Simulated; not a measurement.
Results of a calculation; reference values are marked as such.
How relativity changes the ionisation of the einsteinium ion Es2+ ([Rn] 5f11) to Es3+ ([Rn] 5f10). Spin-unpolarised spherical Kohn-Sham, PBE, point nucleus unless stated (finite: rms radius 5.8505 fm), a radial shooting solver on a logarithmic mesh with Libxc functionals. A level marked "c x" has the speed of light scaled by that factor and shares open shells by 2j + 1; other Dirac levels either fill j = l - 1/2 first or share by 2j + 1.

level	E(Es2+) (hartree)	E(Es3+) (hartree)	IE (eV)	HOMO	<r> HOMO (bohr)
non-rel.	-30549.1467	-30547.9045	33.802	5f	1.050
scalar-rel.	-33830.3228	-33829.3546	26.348	5f	1.143
scalar-rel., finite nucleus	-33793.8198	-33792.8509	26.363	5f	1.143
Dirac, 2j+1 shares	-34006.3473	-34005.3910	26.022	5f7/2	1.169
Dirac, low j first	-34006.4319	-34005.5109	25.060	5f7/2	1.172
Dirac, 2j+1 shares, finite nucleus	-33968.8867	-33967.9297	26.041	5f7/2	1.168
Dirac, c x 1.5	-31818.5472	-31817.4349	30.266	5f7/2	1.094
Dirac, c x 3	-30839.3232	-30838.1136	32.913	5f7/2	1.060
Dirac, c x 10	-30574.6271	-30573.3879	33.722	5f7/2	1.051

NIST Atomic Spectra Database: 22.7 eV (semi-empirical). The relativistic part of the total energy of Es2+ is -3420 hartree (Dirac, 2j+1 shares, finite nucleus), 11 % of the non-relativistic value. Spin polarisation and multiplet splitting of open shells are left out at every level.

Beside tabulated values, note that relativity, absent from the non-relativistic runs, is large for the heavy elements, and spin-unpolarised runs miss the spin-polarisation part of the exchange energy of open shells, and scalar-relativistic runs lack spin-orbit coupling.

Run times: 18 timed runs behind this needed 0.13 to 0.21 s of wall time each (median 0.2 s), on one thread (processor not recorded).
